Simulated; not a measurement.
Species: Ne3+. Configuration: [He] 2s2 2p3.

All-electron calculation, non-relativistic Kohn-Sham, LDA (Slater exchange, Perdew-Wang correlation), spin-polarised, spherical densities, point nucleus; open shells are filled with parallel spins first. Program: a radial shooting solver on a logarithmic mesh with Libxc functionals.

Energy parts (Ry):
| part | energy |
|---|---|
| total | -247.10613 |
| kinetic | 246.41464 |
| electron-nucleus | -560.49281 |
| Hartree | 86.77167 |
| exchange-correlation | -19.79963 |

Orbitals (lengths in bohr, moments of r in powers of bohr; <r^-3> diverges for s and p1/2; r(90%) holds 90 % of the orbital's charge):
orbital  occ.  eigenvalue (Ry)     <r^4>  r(90%)  <r^-3>    <r^2>
1s up       1        -66.81046  0.003020   0.284       -  0.03409
1s down     1        -66.50975  0.002963   0.283       -  0.03379
2s up       1         -7.75502    0.9984    1.24       -   0.7465
2s down     1         -7.16739     1.132    1.28       -   0.7894
2p up       3         -6.15374    0.9943    1.23   16.82   0.6878
2p down     0         -5.51525     1.227    1.30   15.71   0.7561

The highest occupied level is 2p up at -83.726 eV. The spin density at the nucleus is -0.285 e/bohr^3 (1s -1.688, 2s 1.403), a Fermi contact field of -15 T. Spin moment in Bohr magnetons: 3. Virial ratio -V/T = 2.00281. The density falls to 0.001 e/bohr^3 at r = 2.16 bohr. The electron density at the nucleus is 623.5 e/bohr^3.

The run behind this took 0.08 s on one thread (processor not recorded).
